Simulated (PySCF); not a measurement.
Isomers of C5H12O3, one GFN2-xTB conformer each. Single-point energies are computed at PBE0/pcSseg-1 (PySCF, gas phase, no added dispersion term), electronic only.

| SMILES | GFN2-xTB relative energy (kJ/mol) |
| --- | --- |
| CCOC(OC)OC | 0.0 |
| COCC(OC)OC | 30.9 |

Conformers: `[CH3:1][CH2:2][O:3][CH:4]([O:5][CH3:6])[O:7][CH3:8]` with C1–C2–O3–C4 -176°, C2–O3–C4–O5 -63°, O3–C4–O5–C6 177°, O3–C4–O7–C8 -62°; `[CH3:1][O:2][CH2:3][CH:4]([O:5][CH3:6])[O:7][CH3:8]` with C1–O2–C3–C4 66°, O2–C3–C4–O5 163°, C3–C4–O5–C6 169°, C3–C4–O7–C8 56°.

Task: What does PBE0/pcSseg-1 give for the same structures?

Result: 
| SMILES | PBE0/pcSseg-1 E (Eh) | PBE0/pcSseg-1 (kJ/mol) | GFN2-xTB (kJ/mol) | point group |
| --- | --- | --- | --- | --- |
| CCOC(OC)OC | -422.87469 | 0.0 | 0.0 | C1 |
| COCC(OC)OC | -422.85577 | 49.7 | 30.9 | C1 |

Both levels put the same isomer lowest. 

Task: Which frontier levels, dipoles and rotational constants go with these structures?

Result: 
```tsv
SMILES	HOMO (eV, PBE0/pcSseg-1)	LUMO (eV)	dipole (D)	A, B, C (MHz)
CCOC(OC)OC	-7.67	1.60	2.09	2650, 1396, 965.3
COCC(OC)OC	-7.18	1.51	1.21	3265, 1323, 1128
```

Timing: of two timed runs behind this (PBE0/pcSseg-1 NMR shielding; inputs of 20 atoms), the shorter took 27 s of wall time and the longer 39 s, on one thread of Arm Neoverse V1 (where recorded). Some hosts were shared, so the times are rough.
